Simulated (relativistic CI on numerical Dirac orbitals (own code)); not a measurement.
## Calculated levels, Ac¹⁰⁺

Calculated at this level of theory: Dirac-Coulomb-Breit CI, orbitals from a KLI potential per configuration, a model potential for QED, unscaled Slater integrals (own radial code, finite nucleus).

Configuration list (outside the closed core [Xe] 4f14): 5d10 6s, 5d10 6p, 5d10 6d, 5d10 5f, 5d9 6s2, 5d10 6f, 5d9 6s 5f, 5d10 6g, 5d10 7s, 5d9 6s 6p, 5d10 7p, 5d9 6s 5g, 5d10 5g, 5d10 7d, 5d10 8s, 5d10 8p, 5d9 6s 6d, 5d10 8d, 5d9 6s 7s, 5d9 6s 7p. Double excitations out of closed p, d and f shells are left out; levels of such configurations are missing from the list, as are those of other unlisted configurations, and high levels can miss mixing partners.

The lowest level is 5d10 6s 2S_1/2, with 100 % of that term; Hund's rules for 5d10 6s give 2S with J = 1/2, in agreement.

```tsv
No.	Configuration	Term	J	E (cm⁻¹)	%	Next component (%)	Landé g
1	5d10 6s	2S	1/2	0	100		2.002
2	5d10 6p	2P°	1/2	148063	99	1 5d9 6s 5f 2P°	0.665
3	5d10 6p	2P°	3/2	231329	99	1 5d9 6s 5f 2P°	1.334
4	5d10 5f	2F°	5/2	301392	100		0.856
5	5d10 5f	2F°	7/2	305878	100		1.143
6	5d9 6s2	2D	5/2	426214	98	1 5d10 6d 2D	1.199
7	5d10 6d	2D	3/2	451559	97	3 5d9 6s2 2D	0.799
8	5d10 6d	2D	5/2	465955	98	1 5d9 6s2 2D	1.200
9	5d9 6s2	2D	3/2	478793	97	3 5d10 6d 2D	0.798
10	5d9 6s 6p	4P°	5/2	548429	47	27 4D°	1.385
11	5d10 7s	2S	1/2	561022	100		2.002
12	5d9 6s 6p	4F°	7/2	563464	48	28 2F°	1.256
13	5d9 6s 6p	2F°	5/2	563916	45	24 4F°	1.087
14	5d9 6s 6p	4D°	3/2	568408	26	25 2P°	1.181
15	5d9 6s 6p	4F°	3/2	601469	74	15 2D°	0.555
16	5d9 6s 6p	2F°	5/2	617100	40	37 4F°	1.015
17	5d9 6s 6p	2P°	3/2	617903	30	28 4P°	1.243
18	5d9 6s 6p	4D°	1/2	620404	61	19 2P°	0.570
19	5d10 7p	2P°	1/2	626671	95	3 5d9 6s 6p 4D°	0.661
20	5d9 6s 6p	4F°	9/2	632902	100		1.333
21	5d9 6s 6p	2D°	5/2	644719	46	26 4D°	1.313
22	5d9 6s 6p	2P°	3/2	644973	36	33 2D°	1.251
23	5d9 6s 6p	4D°	7/2	645306	65	24 2F°	1.339
24	5d9 6s 6p	2P°	1/2	646797	83	15 4P°	0.973
25	5d10 7p	2P°	3/2	660663	96	2 5d9 6s 6p 2P°	1.331
26	5d9 6s 6p	2P°	3/2	677987	71	17 2D°	1.252
27	5d9 6s 6p	2F°	7/2	678353	80	17 4F°	1.166
28	5d9 6s 5f	4P°	1/2	678831	52	28 5d9 6s 6p 4P°	2.193
29	5d9 6s 5f	4P°	1/2	685966	44	40 5d9 6s 6p 4P°	2.262
30	5d9 6s 6p	2D°	5/2	687609	75	13 2F°	1.170
```

Energies count from the lowest computed level; ° marks odd parity.

The mean weight of the leading LS term, summed over parents, in these 30 levels is 73 %, and that of the leading jj configuration (from the same eigenvectors) 92 %, so jj coupling describes them better and the LS labels are nominal.

At this charge transitions that keep the count of f electrons are usually good to a few per cent. Levels and lines within the n = 5 or 6 shells can be off by up to 10 % or somewhat more, and those that change n by about 2 %, since core polarisation is missing. Levels that differ in their count of f electrons can be misplaced by several ten thousand cm⁻¹, since the correlation energy of f electrons is missing or only estimated; rates across such gaps can be off by orders of magnitude.

LS names give the leading component of a level, which can be under half, so a name can repeat, a term be missing and a line seem to break the LS rules.

Timing: the calculation behind this took 1.5 s on one thread of Intel Xeon 6975P-C (Granite Rapids). The host was shared with other jobs, which can slow a run.
